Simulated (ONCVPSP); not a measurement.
## Pseudopotential generation for barium (Ba): ONCV, BLYP, fully relativistic.

Ba (Z = 56), optimised norm-conserving Vanderbilt (ONCV), made with ONCVPSP 4.0.1 (BLYP, fully relativistic). Core [Kr] 4d10, reference 5s2 5p6 6s2. Waves: 5s+6s: rc 2.60 bohr, ncon 3, nbas 7, qcut 3.7 1/bohr, 2 projectors; 5p: rc 2.45 bohr, ncon 3, nbas 6, qcut 4.7 1/bohr, 2 projectors, debl 2.2 Ha; d scattering state at 0.18 Ha: rc 1.95 bohr, ncon 3, nbas 7, qcut 5.8 1/bohr, 1 projector. Local part: polynomial inside 1.45 bohr (lpopt 3, dvloc0 3 Ha). Core correction: none.

Open shells are filled in proportion to 2j + 1.

In the d channel the program set the typed energies aside and used 0.050 Ha (j = l + 1/2; the other j can differ).

All-electron outer shells of the reference configuration (BLYP, scalar-relativistic, ld1.x):

| shell | level (eV) | outermost node (bohr) | outermost maximum (bohr) |
| --- | --- | --- | --- |
| 5s | -33.42 | 0.80 | 1.47 |
| 5p | -18.45 | 0.86 | 1.67 |
| 6s | -3.07 | 1.97 | 4.05 |

Task: Does the generator finish with these settings?

Result: Yes, a potential is produced and its reference levels are reproduced.

Task: Estimate the cutoffs (Ha) at which the residual kinetic energy of the hardest occupied pseudo-wave falls to 1 and 0.1 mHa per electron.

Result: 6.3 Ha and 8.9 Ha.

Task: Does the potential have ghost states?

Result: No bound ghost flagged; GHOST(+) flagged for s at 60.1 eV.

Task: Which valence shell sets the plane-wave cutoff?

Result: 5p: 6 Ha for 1 mHa per electron, against 5 Ha for 5s.

Task: Tests: 5s2 5p6 6s1; 5s2 5p6 6s0; 5s2 5p6 6s1.5; 5s2 5p6 5d1 6s1. Which has the largest error in its energy relative to the reference configuration, and how large is it?

Result: 5s2 5p6 5d1 6s1, with +1.8 meV (all-electron minus pseudo) on +1.37 eV.

The ONCVPSP run behind this took 5.9 s (wall time) on one thread (processor not recorded).
